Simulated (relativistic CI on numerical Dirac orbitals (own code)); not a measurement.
## Sensitivity of the levels of Ts⁷⁶⁺ to α and to the nuclear radius

Computed by Dirac-Coulomb-Breit CI, KLI orbitals optimised for each configuration, derivatives by finite differences, unscaled Slater integrals, QED left out (own radial code, finite nucleus).

Configuration list (outside the closed core [Ar] 3d10): 4s²4p⁶4d⁵, 4s²4p⁶4d⁴4f, 4s²4p⁴4d⁷, 4s4p⁶4d⁶, 4s²4p⁶4d⁴5s, 4p⁶4d⁷, 4s²4p⁶4d³5s², 4p⁶4d⁵5s². Levels of other configurations are missing.

With x = (α/α₀)² − 1 an excitation energy changes as ω = ω₀ + qx; K = 2q/ω₀ is the relative enhancement. Terms are leading LS components, so labels can repeat. The field-shift factor is F = δν/δ⟨r²⟩ for the transition from the lowest level.

Lowest level 4s²4p⁶4d⁵ ²D5/2.

| Level | ω₀ (cm⁻¹) | q (cm⁻¹) | K | F (GHz/fm²) |
| --- | --- | --- | --- | --- |
| 4s²4p⁶4d⁵ ⁶S5/2 | 1487494 | 1.655e+06 | 2.23 | 702 |
| 4s²4p⁶4d⁵ ⁴G7/2 | 1555987 | 1.65e+06 | 2.12 | 704 |
| 4s²4p⁶4d⁵ ⁴D3/2 | 1566451 | 1.656e+06 | 2.11 | 699 |
| 4s²4p⁶4d⁵ ²H11/2 | 1568995 | 1.64e+06 | 2.09 | 716 |
| 4s²4p⁶4d⁵ ²G9/2 | 1603907 | 1.648e+06 | 2.06 | 710 |
| 4s²4p⁶4d⁵ ²D5/2 | 1628299 | 1.654e+06 | 2.03 | 707 |
| 4s²4p⁶4d⁵ ²F7/2 | 1651972 | 1.652e+06 | 2 | 705 |
| 4s²4p⁶4d⁵ ²S1/2 | 1662911 | 1.667e+06 | 2 | 701 |
| 4s²4p⁶4d⁵ ²D3/2 | 1772081 | 1.667e+06 | 1.88 | 723 |
| 4s²4p⁶4d⁵ ⁶S5/2 | 3031897 | 3.311e+06 | 2.18 | 1400 |
| 4s²4p⁶4d⁵ ⁴D7/2 | 3092056 | 3.308e+06 | 2.14 | 1400 |
| 4s²4p⁶4d⁵ ⁴G11/2 | 3098729 | 3.298e+06 | 2.13 | 1410 |
| 4s²4p⁶4d⁵ ⁴G9/2 | 3108495 | 3.303e+06 | 2.13 | 1400 |

At this charge energies of transitions that change n are usually good to better than 1 %, and those within a shell (Δn = 0) to a few per cent.
